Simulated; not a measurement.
A made-up structure of C2H3BO, closed shell:

```xyz
7
angstrom
B 0.0260 0.5253 0.0545
C -1.2089 0.5073 -0.5826
C 0.7840 -0.6887 0.3494
O 0.4337 -1.8152 0.0800
H -2.1515 0.5115 -1.0673
H 0.4912 1.5275 0.3735
H 1.7520 -0.5141 0.8620
```

It is relaxed with PBE-D4/def2-SVP and then PBE0-D4/def2-TZVP. Atoms count as bonded within 1.22 times the sum of their covalent radii (H–H: 0.88 Å). The end point is not checked to be a true minimum.

(1) Does its bonding change? (A judgement: the text doesn't fix the answer.)

## Answers

(1) By the calculation: Yes. Formed: C2–C3; broken: B1–C3.

Where it ends: The first stage lowers the energy by 2.32 eV in 31 steps. It ends as C₂H₃BO ([BH][CH][CH][O]):
```csv
atom,x (Å),y (Å),z (Å)
B1,-0.0976,1.4175,0.3568
C2,-0.4262,0.1682,-0.1452
C3,0.4049,-1.0323,-0.1099
O4,0.0722,-2.1009,-0.5624
H5,-1.3992,0.0388,-0.6210
H6,0.1761,2.4782,0.7806
H7,1.3963,-0.9160,0.3705
```

Labels in which every atom is bracketed show which atoms are joined, not bond orders.

For scale, one of the runs: PBE0-D4/def2-TZVP relaxation, 142 basis functions, launched by `dft run in.yaml --threads 2 --pin off --events-out ev --progress --plain --max-ram 4352MiB`. Hardware: 2 CPU threads of an Arm Neoverse V2, shared host. Wall time about 19 s.
